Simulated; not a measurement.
Reactions of C₂H₉B₂N, SMILES `BN(B)CC`.

Isolated molecules relaxed with PBE0-D4/def2-TZVP; ΔE leaves out vibrations. CCSD(T)/CBS adds triple-zeta CCSD(T) − MP2 to the extrapolated MP2 energy (def2 sets, frozen cores). This one scheme is used for every species. DFT in def2-TZVPP. For As, Ga, Ti outer-core shells are correlated without core-valence functions, which leaves a few kJ/mol of doubt a bond. Scalar relativity is left out up to krypton. One conformer a species, not always the lowest.

```csv
reaction,HF/CBS(def2) (kJ/mol),PBE0-D4 (kJ/mol),CCSD(T)/CBS(def2) (kJ/mol)
`BN(B)CC` + `CCCO` → `BOCCC` + `BNCC`,-54,-54,-51
`BN(B)CC` + `[OH][Ti]([F])([F])[F]` → `CC[O][Ti]([F])([F])[F]` + `BNB`,-17,-5,-4
`BN(B)CC` + `[CH3][AlH][C]#N` → `[CH3][Al]([CH3])[C]#N` + `BN(B)C`,-35,-41,-39
`BN(B)CC` + `C=CS` → `BSC=C` + `BNCC`,3,-16,-9
`BN(B)CC` + `CN[SiH2][SiH3]` → `BN(C)[SiH2][SiH3]` + `BNCC`,-37,-55,-53
`BN(B)CC` + `BNC` → `BN(B)C` + `BNCC`,0,3,3
`BN(B)CC` + `CC(O)[SiH3]` → `BOC(C)[SiH3]` + `BNCC`,-51,-54,-51
`BN(B)CC` + `[F][GaH][F]` → `C[CH2][Ga]([F])[F]` + `BNB`,-55,-58,-61
`BN(B)CC` + `O[SiH](O)[SiH3]` → `BO[SiH](O)[SiH3]` + `BNCC`,-45,-39,-37
`BN(B)CC` + `[SiH3]N[AsH2]` → `CN([SiH3])[AsH2]` + `BN(B)C`,56,49,51
```

Largest T1 diagnostic: 0.023, for `[OH][Ti]([F])([F])[F]`.

Wall times of runs on species here: PBE0-D4/def2-TZVP vibrational analysis (19 runs), 9 s to 4.5 min each. They ran on 2 to 4 threads of various AMD EPYC, Arm Neoverse and Intel Xeon processors (where recorded), plus one NVIDIA H100 GPU for 2 of the runs. Some shared hosts and GPUs; development build.
